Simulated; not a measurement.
Consider the ligand exchange at the Si–S bond: `CSCS[SiH3]` + `N=C=C(O)F` → `OC(F)=C=N[SiH3]` + `CSCS`.

Gas-phase electronic energies from the program, PBE0-D4/def2-TZVP geometries. CCSD(T)/CBS is the MP2 limit (def2-TZVPP, def2-QZVPP) plus CCSD(T) − MP2 in def2-TZVPP, frozen cores. Each species was taken in one conformer, which may not be the lowest.

| species | MP2/def2-QZVPP energy (Eh) |
| --- | --- |
| `CSCS[SiH3]` | -1165.40063 |
| `N=C=C(O)F` | -306.76669 |
| `OC(F)=C=N[SiH3]` | -597.03599 |
| `CSCS` | -875.12822 |

Q: Work out ΔE.

A: ΔE = (-597.03599) + (-875.12822) − (-1165.40063) − (-306.76669) = 0.00311 Eh = +2.0 kcal/mol. CCSD(T)/CBS gives +2.5 kcal/mol.

Largest T1 diagnostic among the species: 0.014.

The D4 term adds +2.3 kcal/mol with B3LYP and +1.3 kcal/mol with PBE0; it sums over pairs of atoms, weighted by their polarisabilities, and B3LYP, whose exchange is more repulsive, gets the larger term. In def2-TZVPP, CCSD(T) changes the Hartree–Fock value by +4.9 kcal/mol (the triples alone add +0.8 kcal/mol) and MP2 changes it by +4.7 kcal/mol.

B3LYP here is the variant with VWN-RPA as its local correlation; programs differ in this.

Wall times of runs on species here (7 to 13 atoms): PBE0-D4/def2-TZVPP single point (4 runs), 2.3 to 6 s each; PBE0-D4/def2-TZVP vibrational analysis (3 runs), 87 s to 3.7 min each. They ran on 2 to 4 threads of Arm Neoverse V1 or Arm Neoverse V2 (where recorded). Some hosts were shared with other jobs. The program was a development build.
